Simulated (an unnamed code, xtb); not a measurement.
One start relaxed at several levels (xtb for GFN2-xTB, else the unnamed code in def2-TZVP; the unnamed code runs restricted): CH8OSi2, drawn as C[SiH2][SiH2]O.

```xyz
12

Si     0.6206    -0.0922    -0.5811
Si    -0.6759    -0.8104     1.0893
O     -0.0687    -2.2995     1.6885
C     -0.0445     1.5278    -1.2257
H      1.9917     0.1017    -0.0871
H      0.6218    -1.0878    -1.6630
H     -0.6826     0.1901     2.1671
H     -2.0458    -1.0037     0.5917
H      0.8117    -2.0711     2.0801
H     -1.0798     1.3809    -1.5962
H      0.5982     1.8867    -2.0556
H     -0.0468     2.2776    -0.4082
```
Charge 0, spin multiplicity 1.

Bonds are judged by distance (1.2 times the sum of covalent radii, 1.32 for bridging hydrogen, 1.5 where pieces are held stiffly; atoms across a flat four-ring of two O, N, S or halogen bridges, and doubly bridged s-block atoms, are not joined).

```tsv
level	first stationary point	lowering from it (kcal/mol)	final structure	point group	C–Si bonds (Å)	O–Si bonds (Å)	Si–Si bonds (Å)	lowest mode (cm⁻¹)	rough cost (core-s, shared machine)
GFN2-xTB	minimum	0.0	same bonds	C1	1.898	1.632	2.308	29	-
PBE	minimum	0.0	same bonds	C1	1.891	1.676	2.360	49	400
PBE0	minimum	0.0	same bonds	C1	…	…	…	50	800
```

Problem. Estimate the withheld PBE0 entries.

Solution. 
- PBE0, C–Si bonds (Å): 1.879
- PBE0, O–Si bonds (Å): 1.656
- PBE0, Si–Si bonds (Å): 2.351

GFN2-xTB: Another start of this set ends 48.3 kcal/mol lower at this level (C[SiH2]O[SiH3]; C1).
PBE: Another start of this set ends 23.5 kcal/mol lower at this level (C[SiH2]O[SiH3]; Cs).
PBE0: Another start of this set ends 25.8 kcal/mol lower at this level (C[SiH2]O[SiH3]; Cs).
